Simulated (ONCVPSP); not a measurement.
## Plane-wave convergence, ONCV potential for copper

```json
{
  "Element": "Cu (Z = 29)",
  "Generator": "ONCVPSP 4.0.1",
  "Type": "optimised norm-conserving Vanderbilt (ONCV)",
  "Functional": "PBE",
  "Relativity": "scalar-relativistic",
  "Frozen core": "[Ne]",
  "Valence charge": "19",
  "Reference configuration": "3s2 3p6 3d10 4s0.5 4p0.5",
  "Partial waves": "3s+4s: rc 0.95 bohr, ncon 3, nbas 6, qcut 14.8 1/bohr, 2 projectors; 3p+4p: rc 1.30 bohr, ncon 4, nbas 9, qcut 10.2 1/bohr, 2 projectors; 3d: rc 1.05 bohr, ncon 5, nbas 10, qcut 17 1/bohr, 3 projectors, debl 0.4 Ha",
  "Local potential": "polynomial inside 0.90 bohr (lpopt 5, dvloc0 0 Ha)",
  "Core correction": "Teter function, fcfact 5, rcfact 1.25"
}
```

Question: For each optimised wave give the share of its norm inside rc, the residual kinetic energy above qcut (Ha) and the cutoffs (Ha) for errors of 10, 1, 0.1 and 0.01 mHa per electron.

Answer:

| wave | norm inside rc | residual KE | 10 mHa | 1 mHa | 0.1 mHa | 0.01 mHa |
| --- | --- | --- | --- | --- | --- | --- |
| 3s | 0.827 | 2.3e-07 | 58.0 | 73.3 | 85.3 | 95.4 |
| 4s | 0.023 | 2.8e-08 | 37.1 | 57.5 | 73.5 | 85.8 |
| 3p | 0.944 | 4.2e-06 | 32.1 | 39.3 | 45.3 | 49.9 |
| 4p | 0.010 | 2.1e-07 | 16.9 | 27.4 | 36.0 | 43.1 |
| 3d | 0.630 | 1.2e-05 | 86.8 | 104.9 | 119.8 | 269.8 |
| d projector 2 | 0.023 | 1.6e-08 | 55.8 | 80.5 | 99.7 | 115.3 |
| d projector 3 | 0.033 | 3.8e-08 | 62.6 | 85.8 | 104.9 | 120.2 |

The occupied waves need 105 Ha and 120 Ha for 1 and 0.1 mHa. 3 of 4 tests not solved or not reliable.

The ONCVPSP run behind this took 6.3 s of wall time on one thread (processor not recorded).
